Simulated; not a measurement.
Consider the redistribution: `[CH3][GeH]([CH3])[Cl]` + `OBS` → `[CH3][GeH]([SH])[Cl]` + `CBO`.

Gas-phase electronic energies from the program, PBE0-D4/def2-TZVP geometries. CCSD(T)/CBS adds triple-zeta CCSD(T) − MP2 to the extrapolated MP2 energy (def2 sets, frozen cores). DFT in def2-TZVPP. For Ge outer-core shells are correlated without core-valence functions, which leaves a few kJ/mol of doubt a bond. Scalar relativity is left out up to krypton. Each species was taken in one conformer, which may not be the lowest.

(1) Is it downhill or uphill in electronic energy at CCSD(T)/CBS, and by how much? (Estimate.)

(2) What do these levels give: ωB97X-V, r2SCANh, r2SCAN0, CCSD(T)/def2-SVP, SCS-MP2/def2-TZVPP, HF/CBS(def2)? (Estimate.)

Largest T1 diagnostic among the species: 0.013.

Answers

(1) The calculation gave: Uphill: ΔE = +8.4 kJ/mol.

(2) The program gave: ωB97X-V 6.9, r2SCANh 7.3, r2SCAN0 6.9, CCSD(T)/def2-SVP 9.9, SCS-MP2/def2-TZVPP 9.5, HF/CBS(def2) 1.8 kJ/mol.

Leaving LDA and LC-ωPBE aside and taking each functional with its dispersion term where it has one, the values, not all of them listed here, spread over 5.7 kJ/mol, from BHLYP-D4 to PBE-QIDH. In def2-TZVPP, CCSD(T) changes the Hartree–Fock value by +7.9 kJ/mol (the triples alone add +1.0 kJ/mol) and MP2 changes it by +8.4 kJ/mol.

Wall times of runs on species here (6 to 11 atoms): PBE0-D4/def2-TZVPP single point (4 runs), 0.85 to 4.9 s each on 2 to 4 threads; PBE0-D4/def2-TZVP vibrational analysis (4 runs), 20 s to 2.3 min each on 2 to 4 threads, plus one NVIDIA H100 GPU for one of the runs. They ran on AMD EPYC 7R13 or Arm Neoverse V2 (where recorded). Some hosts and some GPUs were shared, so the times are rough. The program was a development build.
